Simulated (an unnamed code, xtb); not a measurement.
# Two isomers of C3H7BOSi

Structure X is `CC#CBO[SiH3]`, a singlet and structure Y is `C#CB(C)O[SiH3]`, a singlet. Both are isolated molecules in the gas phase, relaxed with r2SCAN-D4/def2-SVP; the shapes shown needn't be the lowest conformers.

X (Å):

```yaml
atoms:
  - { symbol: C, position_ang: [-1.5511, -0.4596, 0.8747] }
  - { symbol: C, position_ang: [-0.7576, 0.2281, -0.1239] }
  - { symbol: C, position_ang: [-0.0845, 0.8066, -0.9696] }
  - { symbol: B, position_ang: [0.7164, 1.5610, -2.0296] }
  - { symbol: O, position_ang: [1.9662, 1.1765, -2.4030] }
  - { symbol: Si, position_ang: [3.0205, -0.0600, -1.9764] }
  - { symbol: H, position_ang: [-2.3903, -0.9949, 0.4006] }
  - { symbol: H, position_ang: [-0.9532, -1.1967, 1.4347] }
  - { symbol: H, position_ang: [-1.9821, 0.2533, 1.5967] }
  - { symbol: H, position_ang: [0.2530, 2.5386, -2.5744] }
  - { symbol: H, position_ang: [2.4789, -0.8799, -0.8554] }
  - { symbol: H, position_ang: [3.2315, -0.9122, -3.1787] }
  - { symbol: H, position_ang: [4.3081, 0.5692, -1.5750] }
```

Y (Å):

| atom | x (Å) | y (Å) | z (Å) |
| --- | --- | --- | --- |
| C | -1.5478 | 2.2316 | -2.0108 |
| C | -1.1936 | 1.4277 | -1.1619 |
| C | -0.0041 | 1.0383 | 1.2230 |
| B | -0.7227 | 0.4618 | -0.0531 |
| O | -0.9647 | -0.8645 | -0.2503 |
| Si | -0.7415 | -2.3474 | 0.4878 |
| H | -1.8646 | 2.9292 | -2.7656 |
| H | -0.6652 | 1.7664 | 1.7246 |
| H | 0.3045 | 0.2814 | 1.9592 |
| H | 0.8854 | 1.6179 | 0.9207 |
| H | -0.0542 | -2.2106 | 1.8061 |
| H | -2.0800 | -2.9668 | 0.6851 |
| H | 0.0827 | -3.1916 | -0.4191 |

**Question.** Which of the two would you expect CCSD(T)/def2-SVP + ΔMP2/def2-TZVPP electronic energies to favour?

**Answer.** Structure Y; the calculation gives E(Y) − E(X) = −20.5 kJ/mol.

Level by level:

```
                             level            geometry  E(Y) − E(X) (kJ/mol)  departure from the last row (kJ/mol)  job, with rough time for the two
                          GFN2-xTB            GFN2-xTB                   +44.3                                 +64.9                      optimisation
                         HF/STO-3G            GFN2-xTB                    −6.6                                 +13.9              single point, 0.79 s
      r2SCAN-D4/def2-SVP//GFN2-xTB            GFN2-xTB                   −14.2                                  +6.3               single point, 4.3 s
                r2SCAN-D4/def2-SVP  r2SCAN-D4/def2-SVP                   −13.1                                  +7.4                optimisation, 83 s
                       HF/def2-SVP  r2SCAN-D4/def2-SVP                   −14.4                                  +6.1           part of the CCSD(T) run
                      MP2/def2-SVP  r2SCAN-D4/def2-SVP                   −16.4                                  +4.1           part of the CCSD(T) run
                  CCSD(T)/def2-SVP  r2SCAN-D4/def2-SVP                   −17.1                                  +3.4                      single point
CCSD(T)/def2-SVP + ΔMP2/def2-TZVPP  r2SCAN-D4/def2-SVP                   −20.5                                                      single point, 83 s
```

As drawn, Y has 1 C–B, 1 C–H in place of 1 C–C, 1 B–H.

GFN2-xTB puts the two in the other order. The largest departure from CCSD(T)/def2-SVP + ΔMP2/def2-TZVPP is that of GFN2-xTB, 64.9 kJ/mol. A small imaginary or near-zero mode remains, so no thermal terms are given. The last row adds to CCSD(T) the change of the MP2 difference between the two basis sets, here −3.4 kJ/mol.

The correlated steps freeze 10 core orbitals. Programs: unnamed code, xtb 6.7.1; the last row on 2 threads of Intel(R) Xeon(R) Processor @ 2.70GHz on a shared host.
